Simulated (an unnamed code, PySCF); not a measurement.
H₄F₂GeSSi (SMILES F[SiH](F)[S][GeH3]), singlet, geometry from GFN2-xTB, with bond 6-1 at 1.4 times its length. Base run: CASSCF(6,6)/STO-3G in PySCF.

PySCF was given this input:
```python
from pyscf import gto, scf, mcscf
import numpy

mol = gto.Mole()
mol.atom = '''
    Si    1.44254009    0.55165326   -0.30403947
    F     0.77778713    1.94994263    0.07867292
    F     2.84812725    0.60266800    0.43241299
    S     0.32585540   -1.03617002    0.54828523
    Ge   -1.66639224   -0.42795447   -0.19656277
    H     1.71096119    0.52039048   -2.29981737
    H    -2.08235239    0.90367422    0.34917154
    H    -1.65697557   -0.36068745   -1.69872864
    H    -2.61286649   -1.49568758    0.25337695
'''
mol.basis = 'sto-3g'
mol.verbose = 4
mol.build()

mf = scf.RHF(mol)
mf.kernel()
mc = mcscf.CASSCF(mf, 6, 6)
mc.fix_spin_(ss=0.0)
mc.kernel()
occ = numpy.linalg.eigvalsh(mc.fcisolver.make_rdm1(mc.ci, mc.ncas, mc.nelecas))[::-1]
ss = mc.fcisolver.spin_square(mc.ci, mc.ncas, mc.nelecas)[0]
print('natural occupations', occ.round(4), ' <S^2>', round(ss, 4))
```

Programs used: unnamed code, PySCF; a row that names a program was run with it.

The base run was repeated with changes; each row names its change, and settings that it needs were set with it.

| change | ΔE vs base (mEh) | natural occupations | <S^2> of the state |
|---|---|---|---|
| base | 0.000 | 1.98 1.98 1.89 0.12 0.02 0.02 | 0.00 |
| state_average = 2 states | ? | - | - |
| solver = newton | 0.000 | 1.98 1.98 1.89 0.12 0.02 0.02 | 0.00 |
| correction = SC-NEVPT2 | ? | 1.98 1.98 1.89 0.12 0.02 0.02 | 0.00 |
| fix_spin_ = off | 0.000 | 1.98 1.98 1.89 0.12 0.02 0.02 | 0.00 |
| active space = 6 electrons, 7 orbitals | -2.194 | 1.98 1.97 1.89 0.12 0.02 0.02 0.00 | 0.00 |
| code = unnamed | -1.789 | - | - |
| start = MP2 natural orbitals | -4.705 | 1.98 1.98 1.89 0.12 0.02 0.02 | 0.00 |
| conv_tol = 1e-5 | 0.000 | 1.98 1.98 1.89 0.12 0.02 0.02 | 0.00 |
| active space = 8 electrons, 8 orbitals | -5.393 | 1.99 1.98 1.97 1.89 0.12 0.02 0.02 0.00 | 0.00 |
| orbitals = fixed (CASCI) | ? | ? | 0.00 |

Q: What belongs in the gaps?

A: 
- state_average = 2 states, ΔE vs base (mEh): 20.856
- correction = SC-NEVPT2, ΔE vs base (mEh): -95.315
- orbitals = fixed (CASCI), ΔE vs base (mEh): 35.198
- orbitals = fixed (CASCI), natural occupations: 2.00 1.99 1.93 0.07 0.01 0.01

Active orbitals are taken around the Fermi level unless the row says otherwise; CASSCF can end in different local minima, and two programs can end on different orbitals. State-averaged rows give the lowest state.
